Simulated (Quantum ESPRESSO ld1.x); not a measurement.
All-electron atom: Pr XXXVIII in [Ar] 3d4. Method: Dirac Kohn-Sham, relativistic LDA (MacDonald-Vosko exchange, VWN5 correlation), spin-unpolarised, spherical densities, point nucleus; open shells are shared between the two j in proportion to 2j + 1; computed with ld1.x of Quantum ESPRESSO 7.5.

Unscreened Slater integrals over Kohn-Sham orbitals (cm^-1). Large and small components are both included.

| integral | value |
|---|---|
| F0(3d5/2,3d5/2) | 877730 |
| F2(3d5/2,3d5/2) | 452140 |
| F4(3d5/2,3d5/2) | 292070 |
| F0(3d5/2,3d3/2) | 883840 |
| F2(3d5/2,3d3/2) | 454090 |
| G2(3d5/2,3d3/2) | 449030 |
| G4(3d5/2,3d3/2) | 289980 |
| F0(3d5/2,3p3/2) | 811610 |
| F2(3d5/2,3p3/2) | 389280 |
| G1(3d5/2,3p3/2) | 412650 |
| G3(3d5/2,3p3/2) | 276390 |
| F0(3d5/2,3p1/2) | 830980 |
| G3(3d5/2,3p1/2) | 291700 |
| F0(3d5/2,3s1/2) | 806730 |
| G2(3d5/2,3s1/2) | 319170 |
| F0(3d3/2,3d3/2) | 890140 |
| F2(3d3/2,3d3/2) | 456250 |
| F0(3d3/2,3p3/2) | 816290 |
| F2(3d3/2,3p3/2) | 388510 |
| G1(3d3/2,3p3/2) | 408120 |
| G3(3d3/2,3p3/2) | 273310 |
| F0(3d3/2,3p1/2) | 836050 |
| G1(3d3/2,3p1/2) | 441090 |
| F0(3d3/2,3s1/2) | 811200 |
| G2(3d3/2,3s1/2) | 316110 |
| F0(3p3/2,3p3/2) | 772820 |
| F2(3p3/2,3p3/2) | 387490 |
| F0(3p3/2,3p1/2) | 788420 |
| G2(3p3/2,3p1/2) | 390200 |
| F0(3p3/2,3s1/2) | 767980 |
| G1(3p3/2,3s1/2) | 499050 |
| F0(3p1/2,3p1/2) | 805440 |
| F0(3p1/2,3s1/2) | 782980 |
| G1(3p1/2,3s1/2) | 497130 |
| F0(3s1/2,3s1/2) | 764840 |

The calculation behind this took 1.2 s of wall time on one thread (processor not recorded).
